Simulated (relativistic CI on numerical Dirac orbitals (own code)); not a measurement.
Computed by Dirac-Coulomb-Breit CI, separate exchange-only KLI orbitals for each configuration, a model potential for QED, unscaled Slater integrals (own radial code, finite nucleus).

Configurations in the expansion (outside the closed core [Ne]): 3s2, 3s 3p, 3p2, 3s 3d, 3d2, 3p 3d, 3p 4s, 3s 4s, 3d 4s, 3s 4p, 3s 4d, 3s 4f, 3s 5s, 3s 5p, 4s2, 3s 5d, 3s 5f, 3s 5g, 3s 6s, 3s 6p, 3s 6d. Levels of other configurations are missing.

At this charge energies of transitions that change n are usually good to better than 1 %, and those within a shell (Δn = 0) to a few per cent.

Outline of the computed level scheme of Hs XCVII. Lowest level of each configuration: 3s2 1S_0 at 0.00 eV; 3s 3p 3P°_0 at 262.17 eV; 3p2 3P_0 at 619.85 eV; 3s 3d 3D_1 at 3094.16 eV; 3p 3d 3F°_2 at 3371.38 eV; 3d2 3F_2 at 6212.36 eV; 3s 4s 3S_1 at 8503.70 eV; 3s 4p 3P°_0 at 8637.86 eV; 3p 4s 3P°_0 at 8811.44 eV.

Some strong electric-dipole decays among the lowest 43 levels: 3s 4s 1S_0 → 3s 3p 1P°_1 (4.1e+14 s⁻¹); 3p 4s 3P°_0 → 3p2 3P_1 (3.9e+14 s⁻¹); 3s 4s 3S_1 → 3s 3p 3P°_2 (3.4e+14 s⁻¹); 3s 4p 3P°_1 → 3s2 1S_0 (3.0e+14 s⁻¹); 3p 4s 3P°_1 → 3p2 1D_2 (1.9e+14 s⁻¹); 3p2 1S_0 → 3s 3p 1P°_1 (1.9e+14 s⁻¹); 3s 3d 3D_2 → 3s 3p 3P°_1 (1.6e+14 s⁻¹); 3p 3d 3F°_3 → 3s 3d 3D_2 (1.6e+14 s⁻¹).

LS names give the leading component of a level, which can be under half, so a name can repeat, a term be missing and a line seem to break the LS rules.

Cost: the calculation behind this took 1.2 s of wall time on one thread (processor not recorded).
